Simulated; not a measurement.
Results of a calculation; reference values are marked as such.
Ac2+, 87 electrons, occupied as [Rn] 6d1 (not the ground configuration). Level of theory: non-relativistic Kohn-Sham, PBE, spin-polarised, spherical densities, point nucleus; open shells are filled with parallel spins first (spin-orbit coupling, left out, can overturn this in heavy ions); relativity is left out, which matters for an element this heavy (a radial shooting solver on a logarithmic mesh with Libxc functionals).

Unscreened Slater integrals over Kohn-Sham orbitals (eV). They are taken over the spin-up orbitals.

integral,value
"F0(6d,6d)",8.7516
"F2(6d,6d)",4.7089
"F4(6d,6d)",3.1633
"F0(6d,6p)",9.9655
"F2(6d,6p)",4.9567
"G1(6d,6p)",5.6515
"G3(6d,6p)",3.5571
"F0(6d,6s)",10.270
"G2(6d,6s)",3.6771
"F0(6d,5d)",11.166
"F2(6d,5d)",2.4974
"F4(6d,5d)",1.0695
"G0(6d,5d)",0.45256
"G2(6d,5d)",0.59362
"G4(6d,5d)",0.50788
"F0(6p,6p)",12.133
"F2(6p,6p)",6.6776
"F0(6p,6s)",12.788
"G1(6p,6s)",8.7753
"F0(6p,5d)",14.859
"F2(6p,5d)",4.7311
"G1(6p,5d)",1.2851
"G3(6p,5d)",1.2632
"F0(6s,6s)",13.602
"F0(6s,5d)",16.359
"G2(6s,5d)",1.9036
"F0(5d,5d)",25.727
"F2(5d,5d)",13.685
"F4(5d,5d)",9.3146

Derived for the open shells (J is the average intra-shell exchange parameter used in DFT+U). 6d: Racah B = F2/49 - 5 F4/441 = 0.06024 eV, C = 35 F4/441 = 0.2511 eV, C/B = 4.17, F4/F2 = 0.672, J = (F2 + F4)/14 = 0.5623 eV.

The run behind this took 0.27 s of wall time on one thread (processor not recorded).
